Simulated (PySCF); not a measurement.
Species: C3H8BNO.
Z-matrix (Å and degrees, PBE0-D3(BJ)/def2-SVP geometry), rows numbered from 1:
```
N 
B   1  1.4019
O   2  1.3712  1  122.93
C   3  1.3856  2  120.62  1    -1.98
C   4  1.4879  3  117.31  2   148.08
C   4  1.5012  3  119.56  2    78.19
H   1  1.0113  2  123.52  3    -3.51
H   1  1.0094  2  121.93  3  -179.46
H   2  1.2092  1  120.33  3  -179.63
H   4  1.0982  3  114.01  2   -68.55
H   5  1.0927  4  118.87  6  -108.97
H   5  1.0928  4  115.68  6   107.79
H   6  1.0932  4  116.63  5  -107.18
H   6  1.0940  4  119.08  5   108.37
```

Computed with PBE0-D3(BJ)/def2-SVP geometry optimisation, gas phase in PySCF.

Masses are those of the commonest isotopes; rigid-rotor values at the optimised geometry. The values belong to one conformer with, in the numbering `[NH2:1][BH:2][O:3][CH:4]1[CH2:5][CH2:6]1`, N1–B2–O3–C4 -2°, B2–O3–C4–C5 148°.

Q: What are A, B and C (MHz)?

A: Ia = 60.34, Ib = 206.30, Ic = 243.93 u·Å²; 505379 MHz·u·Å²/I gives A = 8375, B = 2450, C = 2072 MHz.

Q: Classify the top.

A: An asymmetric top: κ = (2 × 2450 − 8375 − 2072)/(8375 − 2072) = -0.88.

Q: Is it planar, by Δ = Ic − Ia − Ib?

A: Not planar: Δ = Ic − Ia − Ib = -22.71 u·Å². For a rigid frame Δ = −2 Σ m c², so Σ m c² = 11.36 u·Å² lies off the ab plane: 6.19 from hydrogen and 5.16 from heavier atoms. The atom farthest from that plane is 1.55 Å away.

Q: Where do the levels up to J = 4 lie, in MHz?

A: Above 0(0,0):
J = 1: 1(0,1) 4522, 1(1,1) 10447, 1(1,0) 10825
J = 2: 2(0,2) 13547, 2(1,2) 19112, 2(1,1) 20246, 2(2,1) 38023, 2(2,0) 38040
J = 3: 3(0,3) 27042, 3(1,3) 32099, 3(1,2) 34366, 3(2,2) 51587, 3(2,1) 51674, 3(3,1) 82170, 3(3,0) 82171
J = 4: 4(0,4) 44955, 4(1,4) 49396, 4(1,3) 53171, 4(2,3) 69660, 4(2,2) 69920, 4(3,2) 100290, 4(3,1) 100294, 4(4,1) 143061, 4(4,0) 143061

Q: Which types of transition are allowed, and where do some lines up to J = 2 fall?

A: The dipole components are |μa| = 0.02 D, |μb| = 2.57 D, |μc| = 0.75 D. The squared components, which scale the intensities, stand as 0.00 : 1.00 : 0.09 (a : b : c). Some of the stronger lines:

```
type  branch         J(Ka,Kc)    MHz  lower level (cm⁻¹)
   b       R  2(0,2) ← 1(1,1)   3100               0.348
   c       Q  2(1,2) ← 2(0,2)   5565               0.452
   c       Q  1(1,1) ← 1(0,1)   5926               0.151
   b       Q  1(1,0) ← 1(0,1)   6303               0.151
   b       Q  2(1,1) ← 2(0,2)   6699               0.452
   b       R  1(1,1) ← 0(0,0)  10447               0.000
   c       R  1(1,0) ← 0(0,0)  10825               0.000
   b       R  2(1,2) ← 1(0,1)  14591               0.151
   c       R  2(1,1) ← 1(0,1)  15724               0.151
   c       Q  2(2,1) ← 2(1,1)  17777               0.675
   b       Q  2(2,0) ← 2(1,1)  17794               0.675
   b       Q  2(2,1) ← 2(1,2)  18910               0.638
   b       R  2(2,1) ← 1(1,0)  27198               0.361
   c       R  2(2,0) ← 1(1,0)  27215               0.361
   c       R  2(2,1) ← 1(1,1)  27575               0.348
   b       R  2(2,0) ← 1(1,1)  27593               0.348
```

Q: Estimate the classical rotational partition function at 25 K, 50 K and 200 K.

A: Point group C1, symmetry number σ = 1; q = (√π/σ)·√((kT/h)³/(ABC)), k/h = 20836.6 MHz/K: 3230 at 25 K, 9140 at 50 K, 73100 at 200 K.

Stationary, but not proved a minimum. These are rigid-rotor constants of the computed structure; measured ground-state constants (B0) also hold zero-point vibration. Quadrupole hyperfine structure (11B, 14N) is left out.

The run took 38 s on an Arm Neoverse V1 with one thread, shared host, and the process peaked at 0.48 GiB of memory. This is the geometry optimisation.
